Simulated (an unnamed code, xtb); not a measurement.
## Two isomers of C3H5Zn

We compare I, the doublet with the links of `C=C[CH2][Zn]`, with II, the doublet with the links of `C=[C](C)[Zn]`. Both are isolated molecules in the gas phase, relaxed with PBE0-D3(BJ)/def2-SVP; the shapes shown needn't be the lowest conformers.

I (Å):

| atom | x (Å) | y (Å) | z (Å) |
| --- | --- | --- | --- |
| C | -1.0726 | -0.6355 | 1.4498 |
| C | -0.4449 | 0.4334 | 0.9272 |
| C | 0.4429 | 0.4392 | -0.2335 |
| Zn | 2.4378 | 0.3442 | 0.3944 |
| H | -1.7020 | -0.5465 | 2.3382 |
| H | -0.9817 | -1.6292 | 0.9987 |
| H | -0.5792 | 1.3984 | 1.4345 |
| H | 0.3453 | -0.4412 | -0.8872 |
| H | 0.4213 | 1.3690 | -0.8208 |

II (Å):

```yaml
atoms:
  - { symbol: C, position_ang: [-0.0747, -1.0457, -0.7033] }
  - { symbol: C, position_ang: [1.1810, -0.9564, 0.1037] }
  - { symbol: C, position_ang: [1.9132, -2.0238, 0.4389] }
  - { symbol: Zn, position_ang: [1.8520, 0.8424, 0.7460] }
  - { symbol: H, position_ang: [-0.3153, -2.0882, -0.9781] }
  - { symbol: H, position_ang: [-0.9376, -0.6343, -0.1524] }
  - { symbol: H, position_ang: [0.0039, -0.4609, -1.6356] }
  - { symbol: H, position_ang: [1.6227, -3.0410, 0.1322] }
  - { symbol: H, position_ang: [2.8337, -1.9547, 1.0305] }
```

**Question.** Estimate E(II) − E(I) at the level CCSD(T)/def2-SVP.

**Answer.** Too close to call at this level: CCSD(T)/def2-SVP gives E(II) − E(I) = +7.73 kJ/mol.

Level by level:

| level | geometry | E(II) − E(I) (kJ/mol) | departure from the last row (kJ/mol) | job, with rough time for the two |
| --- | --- | --- | --- | --- |
| GFN2-xTB | GFN2-xTB | +29.92 | +22.20 | optimisation |
| HF/STO-3G | GFN2-xTB | −52.83 | −60.56 | single point, 35 s |
| r2SCAN-D4/def2-SVP | GFN2-xTB | +17.01 | +9.28 | single point, 12 s |
| PBE0-D3(BJ)/def2-SVP | PBE0-D3(BJ)/def2-SVP | +16.09 | +8.36 | optimisation, 3 min |
| HF/def2-SVP | PBE0-D3(BJ)/def2-SVP | +9.62 | +1.89 | part of the CCSD(T) run |
| MP2/def2-SVP | PBE0-D3(BJ)/def2-SVP | +3.12 | −4.60 | part of the CCSD(T) run |
| CCSD(T)/def2-SVP | PBE0-D3(BJ)/def2-SVP | +7.73 |  | single point, 2.5 min |

As drawn, both hold the same kinds of bond in the same numbers. Structure I has 0 methyl groups, II 1.

HF/STO-3G puts the two in the other order. The largest departure from CCSD(T)/def2-SVP is that of HF/STO-3G, 60.56 kJ/mol. MP2 in a larger basis moves the difference by −1.9 kJ/mol, a step that isn't added because spin contamination makes open-shell MP2 unreliable in this search.

With harmonic frequencies from PBE0-D3(BJ)/def2-SVP (ideal gas, rigid rotor, one conformer each, 298.15 K, 1 atm): the zero-point term adds +0.15 kJ/mol; ΔH is +8.25 and ΔG +8.16 kJ/mol.

Open shells are spin-unrestricted, with notable spin contamination under HF/STO-3G, HF/def2-SVP, MP2/def2-SVP, CCSD(T)/def2-SVP. The correlated steps freeze 8 core orbitals; the last core shell of Zn is correlated, in a basis made for valence electrons. Mirror images aren't counted in ΔG. Codes used: unnamed code, xtb 6.7.1; the last row on 2 threads of Intel(R) Xeon(R) Processor @ 2.50GHz (Skylake/Cascade Lake) on a shared host.
